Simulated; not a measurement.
Li$_{2}$ (SMILES [Li][Li]), singlet, at a GFN2-xTB geometry (such geometries of metal compounds can be far from the true shape); B3LYP/6-31G run with an electronic-structure code.

Starting point, a job that works:

The input:
Input:
```yaml
crystal:
  periodic: [false, false, false]
  atoms:
    - {symbol: Li, position_ang: [-0.00000000, -0.00000000, -1.14955728]}
    - {symbol: Li, position_ang: [0.00000000, 0.00000000, 1.14955728]}
basis:
  gaussian:
    orbitals: 6-31G
hamiltonian:
  xc: b3lyp
```

It converges to -15.00682 Eh.

Edit:
Input:
```diff
   gaussian:
-    orbitals: 6-31G
+  orbitals: 6-31G
 hamiltonian:
```

What happens when this is run?

The block under gaussian lost its indent. The program stops before any SCF cycle: `Error: YAML parse error: error: line 7 column 11: 'gaussian:' is empty; name the basis at 'orbitals', or remove the key`.

Edit:
```diff
   xc: b3lyp
+magnetization: {spin_polarized: true, initial_magnetization: 2}
```

What happens when this is run?

2 unpaired electrons were typed, another state of the same parity. The run ends without an error, but with the wrong result: -14.95732 Eh against -15.00682 Eh for the correct input (31.06 kcal/mol). Signs: <S^2> 2.00 in place of 0.00.

Edit:
```diff
   atoms:
-    - {symbol: Li, position_ang: [-0.00000000, -0.00000000, -1.14955728]}
+    - {symbol: Li, position: [-0.00000000, -0.00000000, -1.14955728]}
```

What does the program do after this edit?

position was typed without its unit. The program stops before any SCF cycle: `Error: invalid value for 'crystal.atoms': an atom of a molecule in open space has symbol and position_ang alone`.

Edit:
Input:
```diff
   atoms:
-    - {symbol: Li, position_ang: [-0.00000000, -0.00000000, -1.14955728]}
-    - {symbol: Li, position_ang: [0.00000000, 0.00000000, 1.14955728]}
+    - {symbol: Li, position_ang: [-0.00000000, -0.00000000, -2.17234842]}
+    - {symbol: Li, position_ang: [0.00000000, 0.00000000, 2.17234842]}
 basis:
```

What happens when this is run?

Coordinates in bohr were typed under position_ang. The run ends without an error, but with the wrong result: -14.98808 Eh against -15.00682 Eh for the correct input (11.76 kcal/mol).
